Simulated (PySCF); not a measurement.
Method: B3LYP-D3(BJ)/def2-TZVP // r2SCAN-D4/def2-SVP run with PySCF. All species are isolated molecules in the gas phase. One relaxed conformer stands for a flexible species; it need not be the lowest. B3LYP has the VWN-RPA correlation part, as in Gaussian. 

Reference species: [W(NH2)4(CH3)2] (neutral, multiplicity 1).

- HOMO: -6.14 eV
- HOMO–LUMO gap: 4.44 eV

Changed species: [W(NH2)3(CH3)3] (3 of 6 NH2 replaced by CH3; the reference has 2 of 6 NH2 replaced by CH3).

Question: Give the shifts of the HOMO and HOMO–LUMO gap.

Answer: the HOMO falls by 0.41 eV, to -6.55 eV; the HOMO–LUMO gap drops by 0.04 eV, to 4.40 eV.
